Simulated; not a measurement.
Reactions of C2H7MgN, SMILES `C[N](C)[MgH]`.

Calculated with an electronic-structure code (gas phase, PBE0-D4/def2-TZVP geometries, no zero-point term in ΔE). CBS: MP2 limit from def2 TZ/QZ plus the TZ coupled-cluster correction, frozen cores. This one scheme is used for every species, atoms too. DFT in def2-TZVPP. Open shells (•) are unrestricted, without spin–orbit coupling. Spin–orbit coupling would lower the free atoms: a little for Cl. Elements past krypton have def2 core potentials. For In, Mg outer-core shells are correlated without core-valence functions, so the limit isn't a true one: a few kJ/mol of doubt a bond, and 10 to 20 or more in all where bonds break to atoms. One conformer a species, not always the lowest.

| reaction | PBE0-D4 (kcal/mol) | HF/CBS(def2) (kcal/mol) | CCSD(T)/CBS(def2) (kcal/mol) |
| --- | --- | --- | --- |
| `C[N](C)[MgH]` + CH₃SH → `C[S][MgH]` + `CNC` | -17.9 | -19.8 | -16.1 |
| `C[N](C)[MgH]` + `[F][In]([SH])[O][SiH3]` → `[MgH][O][SiH3]` + `C[N](C)[In]([F])[SH]` | -19.4 | -19.2 | -20.8 |
| `C[N](C)[MgH]` + `SC1[SiH2]C[SiH2]1` → `C[N](C)[Mg][SH]` + `C1[SiH2]C[SiH2]1` | -44.8 | -48.7 | -46.5 |
| `C[N](C)[MgH]` + `O[Si]Cl` → `[OH][MgH]` + `CN(C)[Si]Cl` | -13.5 | -11.4 | -14.3 |
| `C[N](C)[MgH]` + Cl• → `C[N](C)[Mg]`• + HCl | -37.7 | -26.3 | -32.8 |
| `C[N](C)[MgH]` + `[CH3]`• → `C[N](C)[Mg]`• + CH₄ | -42.4 | -34.6 | -38.0 |
| `C[N](C)[MgH]` + `[SiH3]N[SiH3]` → `[MgH][N]([SiH3])[SiH3]` + `CNC` | -13.1 | -14.0 | -13.6 |

Largest T1 diagnostic: 0.015, for `[F][In]([SH])[O][SiH3]`.

Wall-clock times of runs on species here (2 to 13 atoms): PBE0-D4/def2-TZVPP single point (19 runs), 0.2 to 6.5 s each on 2 to 4 threads, plus one NVIDIA H100 GPU for one of the runs; PBE0-D4/def2-TZVP vibrational analysis (18 runs), 1.5 s to 4.4 min each on 2 to 4 threads. They ran on various AMD EPYC, Arm Neoverse and Intel Xeon processors (where recorded). Some hosts and some GPUs were shared, so the times are rough. The program was a development build.
